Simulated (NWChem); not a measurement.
System: CH$_{4}$N$_{2}$OSi; SMILES [Si@H]1(OC=N1)N

The following NWChem deck was run.

```
start job
memory heap 200 mb stack 900 mb global 1100 mb
geometry units angstroms noautoz
  N     -0.087440     1.845154    -0.511974
  Si    -0.172548     0.402708     0.364771
  N     -1.033126    -0.979840    -0.337566
  C      0.114476    -1.554408    -0.269520
  O      1.133022    -0.784305     0.184256
  H      0.087910     2.743727    -0.081135
  H     -0.065856     1.877721    -1.524008
  H     -0.358353     0.731778     1.796332
  H      0.356773    -2.598186    -0.528572
end
basis spherical
  * library aug-cc-pvdz
end
dft
  xc xtpss03 ctpss03
  iterations 150
  mulliken
end
task dft energy
```

Parts of the log:

```
             Northwest Computational Chemistry Package (NWChem) 7.3.0
             --------------------------------------------------------

 C1  symmetry detected

                             Geometry "geometry" -> ""
                             -------------------------

 Output coordinates in angstroms (scale by  1.889725989 to convert to a.u.)

  No.       Tag          Charge          X              Y              Z
 ---- ---------------- ---------- -------------- -------------- --------------
    1 N                    7.0000    -0.02578922     1.88171232    -0.44213228
    2 Si                  14.0000    -0.01550177     0.42984995     0.42306449
    3 N                    7.0000    -1.15091014    -0.85242925    -0.03728168
    4 C                    6.0000    -0.08217291    -1.52760153    -0.26899731
    5 O                    8.0000     1.08509579    -0.86256875    -0.09117038
    6 H                    1.0000     0.33614306     2.74966958    -0.06869082
    7 H                    1.0000    -0.26165084     1.93884559    -1.42541474
    8 H                    1.0000     0.20326127     0.73627689     1.85499421
    9 H                    1.0000    -0.01156205    -2.58151372    -0.58454682

 Effective nuclear repulsion energy (a.u.)     229.9036456982

                                 NWChem DFT Module
                                 -----------------

 Summary of "ao basis" -> "ao basis" (spherical)
 ------------------------------------------------------------------------------
       Tag                 Description            Shells   Functions and Types
 ---------------- ------------------------------  ------  ---------------------
 N                        aug-cc-pvdz                9       23   4s3p2d
 Si                       aug-cc-pvdz               11       27   5s4p2d
 C                        aug-cc-pvdz                9       23   4s3p2d
 O                        aug-cc-pvdz                9       23   4s3p2d
 H                        aug-cc-pvdz                5        9   3s2p

            General Information
            -------------------
          SCF calculation type: DFT
          Wavefunction type:  closed shell.
          No. of atoms     :     9
          No. of electrons :    46
           Alpha electrons :    23
            Beta electrons :    23
          Charge           :     0
          Spin multiplicity:     1
          Use of symmetry is: off; symmetry adaption is: off
          Maximum number of iterations: 150
          AO basis - number of functions:   155
                     number of shells:    67
          Convergence on energy requested:  1.00D-06
          Convergence on density requested:  1.00D-05
          Convergence on gradient requested:  5.00D-04

              XC Information
              --------------
                  TPSS metaGGA Exchange Functional  1.000
             TPSS03 metaGGA Correlation Functional  1.000

             Grid Information
             ----------------
          Grid used for XC integration:  medium
          Radial quadrature: Mura-Knowles
          Angular quadrature: Lebedev.
          Tag              B.-S. Rad. Rad. Pts. Rad. Cut. Ang. Pts.
          ---              ---------- --------- --------- ---------
          N                   0.65       49          15.0       434
          Si                  1.10       88          14.0       590
          C                   0.70       49          15.0       434
          O                   0.60       49          14.0       434
          H                   0.35       45          17.0       434
          Grid pruning is: on
          Number of quadrature shells:   464
          Spatial weights used:  Erf1

      Superposition of Atomic Density Guess
      -------------------------------------

 Sum of atomic energies:        -511.87260008

      Non-variational initial energy
      ------------------------------

 Total energy =    -514.402927
 1-e energy   =   -1160.039959
 2-e energy   =     415.733387
 HOMO         =      -0.367636
 LUMO         =      -0.000174

     ---------------------------------------------
      Total Density - Mulliken Population Analysis
     ---------------------------------------------

    Atom       Charge   Shell Charges
 -----------   ------   -------------------------------------------------------
    1 N    7     7.72   2.00  0.79  0.64  0.10  2.60  1.44  0.16  0.01 -0.02
    2 Si  14    12.70   2.00  2.03  0.70  0.29 -0.10  6.01  1.04  0.33 -0.00  0.42 -0.00
    3 N    7     8.13   2.00  0.84  1.00  0.07  2.49  1.64  0.03  0.03  0.03
    4 C    6     4.70   2.01  0.70  0.27  0.07  1.55  0.12 -0.01  0.15 -0.15
    5 O    8     8.98   2.00  0.87  1.02  0.05  2.98  1.99  0.04  0.01  0.02
    6 H    1     0.89   0.63  0.21  0.00  0.05 -0.02
    7 H    1     0.88   0.64  0.21 -0.00  0.05 -0.01
    8 H    1     0.84   0.68  0.11  0.01  0.01  0.03
    9 H    1     1.16   0.69  0.46  0.01  0.02 -0.02

   convergence    iter        energy       DeltaE   RMS-Dens  Diis-err
 ---------------- ----- ----------------- --------- --------- ---------
 d= 0,ls=0.0,diis     1   -514.7326959122 -7.45D+02  1.63D-02  1.03D+00
 d= 0,ls=0.0,diis     2   -514.4813384387  2.51D-01  9.01D-03  3.40D+00
 d= 0,ls=0.0,diis     3   -514.8456898201 -3.64D-01  3.00D-03  1.25D-01
 d= 0,ls=0.0,diis     4   -514.8439474446  1.74D-03  1.65D-03  1.59D-01
 d= 0,ls=0.0,diis     5   -514.8603933219 -1.64D-02  3.61D-04  2.02D-03
  Resetting Diis
 d= 0,ls=0.0,diis     6   -514.8606139763 -2.21D-04  8.94D-05  2.24D-04
 d= 0,ls=0.0,diis     7   -514.8606395171 -2.55D-05  5.31D-05  2.89D-05
 d= 0,ls=0.0,diis     8   -514.8606320461  7.47D-06  3.49D-05  9.57D-05
 d= 0,ls=0.0,diis     9   -514.8606426646 -1.06D-05  4.93D-06  9.40D-07
 d= 0,ls=0.0,diis    10   -514.8606427659 -1.01D-07  1.53D-06  8.56D-08

         Total DFT energy =     -514.860642765926
      One electron energy =    -1163.845045945487
           Coulomb energy =      469.468153730695
    Exchange-Corr. energy =      -50.387396249381
 Nuclear repulsion energy =      229.903645698246

 Numeric. integr. density =       46.000006506131

                       DFT Final Molecular Orbital Analysis
                       ------------------------------------

 Vector   21  Occ=2.000000D+00  E=-2.651952D-01
              MO Center= -5.9D-02,  1.4D+00, -3.2D-01, r^2= 2.2D+00
   Bfn.  Coefficient  Atom+Function         Bfn.  Coefficient  Atom+Function
  ----- ------------  ---------------      ----- ------------  ---------------
     5      0.487186  1 N  px                 8      0.343595  1 N  px
     7     -0.150630  1 N  pz                54      0.137854  3 N  s
     6     -0.128414  1 N  py               103     -0.124491  5 O  pz
    10     -0.107450  1 N  pz                57      0.107937  3 N  pz
    36      0.106596  2 Si py                32      0.104168  2 Si px

 Vector   22  Occ=2.000000D+00  E=-2.416757D-01
              MO Center= -1.6D-01, -7.7D-01, -1.3D-01, r^2= 2.2D+00
   Bfn.  Coefficient  Atom+Function         Bfn.  Coefficient  Atom+Function
  ----- ------------  ---------------      ----- ------------  ---------------
   103     -0.387345  5 O  pz                57      0.371391  3 N  pz
   106     -0.289065  5 O  pz                60      0.253534  3 N  pz
    55      0.171162  3 N  px                80      0.152238  4 C  pz
   102      0.133117  5 O  py                53     -0.114490  3 N  s
   101      0.099184  5 O  px                 5     -0.097898  1 N  px

 Vector   23  Occ=2.000000D+00  E=-2.291238D-01
              MO Center= -5.7D-01, -7.9D-01, -3.1D-02, r^2= 2.5D+00
   Bfn.  Coefficient  Atom+Function         Bfn.  Coefficient  Atom+Function
  ----- ------------  ---------------      ----- ------------  ---------------
    55      0.392544  3 N  px               101      0.305747  5 O  px
    54     -0.248545  3 N  s                 56      0.241539  3 N  py
    58      0.239510  3 N  px               104      0.221967  5 O  px
    27      0.199447  2 Si s                 53     -0.193564  3 N  s
    77      0.163959  4 C  s                  5      0.130301  1 N  px

 Vector   24  Occ=0.000000D+00  E=-4.414524D-02
              MO Center= -8.5D-02, -1.8D-01, -1.7D-01, r^2= 6.5D+00
   Bfn.  Coefficient  Atom+Function         Bfn.  Coefficient  Atom+Function
  ----- ------------  ---------------      ----- ------------  ---------------
    28      0.520068  2 Si s                 80     -0.443944  4 C  pz
    83     -0.385305  4 C  pz               140     -0.351810  8 H  s
    86     -0.342446  4 C  pz                77     -0.308982  4 C  s
   122     -0.278193  6 H  s                 57      0.234206  3 N  pz
    60      0.219125  3 N  pz                 3      0.217271  1 N  s

 Vector   25  Occ=0.000000D+00  E=-2.123760D-02
              MO Center= -2.7D-03,  1.8D+00, -8.0D-01, r^2= 1.0D+01
   Bfn.  Coefficient  Atom+Function         Bfn.  Coefficient  Atom+Function
  ----- ------------  ---------------      ----- ------------  ---------------
   122      0.746689  6 H  s                131      0.721566  7 H  s
    28     -0.507874  2 Si s                  4     -0.464461  1 N  s
    77      0.340917  4 C  s                  3     -0.303093  1 N  s
    85      0.291244  4 C  py                27      0.261335  2 Si s
    54     -0.256870  3 N  s                100     -0.217380  5 O  s

 Vector   26  Occ=0.000000D+00  E=-7.011418D-03
              MO Center=  2.5D-01,  4.4D-01,  7.1D-01, r^2= 7.7D+00
   Bfn.  Coefficient  Atom+Function         Bfn.  Coefficient  Atom+Function
  ----- ------------  ---------------      ----- ------------  ---------------
    38      0.723673  2 Si px                35      0.375692  2 Si px
   149      0.316190  9 H  s                 32      0.309741  2 Si px
    54     -0.243639  3 N  s                 11     -0.229247  1 N  px
    61     -0.203953  3 N  px                99     -0.201542  5 O  s
     5     -0.191665  1 N  px                85      0.185046  4 C  py

     ---------------------------------------------
      Total Density - Mulliken Population Analysis
     ---------------------------------------------

    Atom       Charge   Shell Charges
 -----------   ------   -------------------------------------------------------
    1 N    7     7.24   2.01  0.74  0.62  0.13  2.49  1.11  0.16  0.01 -0.04
    2 Si  14    13.26   2.00  2.05  0.73  0.29 -0.10  6.02  1.41  0.28  0.01  0.58 -0.01
    3 N    7     7.55   2.01  0.78  1.00  0.14  2.31  1.24  0.02  0.03  0.02
    4 C    6     5.26   2.02  0.69  0.24  0.03  2.00  0.21 -0.02  0.16 -0.09
    5 O    8     8.58   2.01  0.84  1.04  0.10  2.82  1.70  0.04  0.01  0.02
    6 H    1     1.06   0.77  0.23  0.01  0.05 -0.01
    7 H    1     1.03   0.77  0.22 -0.01  0.05 -0.01
    8 H    1     0.87   0.74  0.07  0.02  0.01  0.03
    9 H    1     1.16   0.78  0.39 -0.01  0.03 -0.03

     -------------------------------------------
      Total Density - Lowdin Population Analysis
     -------------------------------------------

    Atom       Charge   Shell Charges
 -----------   ------   -------------------------------------------------------
    1 N    7     6.98   1.89  0.61  0.37  0.08  2.20  1.41  0.21  0.02  0.19
    2 Si  14    13.19   1.99  1.59  0.58  0.19  0.06  5.82  1.14  0.52  0.06  0.73  0.51
    3 N    7     7.14   1.89  0.70  0.44  0.11  2.10  1.34  0.22  0.05  0.29
    4 C    6     6.36   1.81  0.52  0.24  0.08  1.67  0.78  0.12  0.38  0.78
    5 O    8     8.10   1.91  0.81  0.55  0.11  2.64  1.61  0.25  0.01  0.21
    6 H    1     1.09   0.52  0.15  0.03  0.13  0.27
    7 H    1     1.08   0.52  0.14  0.02  0.13  0.27
    8 H    1     1.06   0.58  0.29  0.04  0.02  0.12
    9 H    1     1.00   0.54  0.19  0.03  0.06  0.17

     Multipole analysis of the density
     ---------------------------------

     L   x y z        total         alpha         beta         nuclear
     -   - - -        -----         -----         ----         -------
     0   0 0 0     -0.000000    -23.000000    -23.000000     46.000000

     1   1 0 0      0.419202      0.209601      0.209601     -0.000000
     1   0 1 0      0.872315      0.436158      0.436158      0.000000
     1   0 0 1     -0.174069     -0.087034     -0.087034      0.000000

     2   2 0 0    -32.707042    -50.212671    -50.212671     67.718301
     2   1 1 0     -0.042249     -0.550349     -0.550349      1.058449
     2   1 0 1      0.504288     -0.396415     -0.396415      1.297119
     2   0 2 0    -21.095051   -137.211125   -137.211125    253.327200
     2   0 1 1     -0.163418     -0.013105     -0.013105     -0.137208
     2   0 0 2    -25.301089    -30.869657    -30.869657     36.438225
```

Level: TPSS/aug-cc-pVDZ. Coordinates come from a PBE0/def2-SVP optimisation.
